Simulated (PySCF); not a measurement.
Zn(Cl)(SMe) (CH₃ClSZn), SMILES C[S][Zn][Cl].

Geometry: PBE0-D3(BJ)/def2-SVP. The structure was generated by enumeration; whether it is a known compound was not checked. Other conformers were not sampled.

Two levels are set side by side: TDDFT-PBE/def2-SVPD (PySCF) and TDDFT-ωB97X/def2-SVPD (PySCF). Vertical, same geometry. The lowest singlet is HOMO→LUMO 99 % with PBE and HOMO→LUMO 89 % with the other functional; states are paired by order. Differences are taken from unrounded values.

| quantity | TDDFT-ωB97X | TDDFT-PBE | TDDFT-PBE minus TDDFT-ωB97X |
|---|---|---|---|
| lowest singlet excitation (eV) | 4.82 | 3.89 | -0.93 |
| lowest triplet excitation (TDA) (eV) | 4.56 | 3.58 | -0.97 |
| first bright state (f over 0.05) (eV) | 6.82 | 5.88 | -0.94 |
| its oscillator strength | 0.11 | 0.12 | 0.01 |

A lower first singlet is the usual sign of a functional without exact exchange. Differences between two approximate levels are no errors against the true value.

Rough cost on one machine, each run with all the roots and properties that it gave: TDDFT-ωB97X against TDDFT-PBE about 9 times.
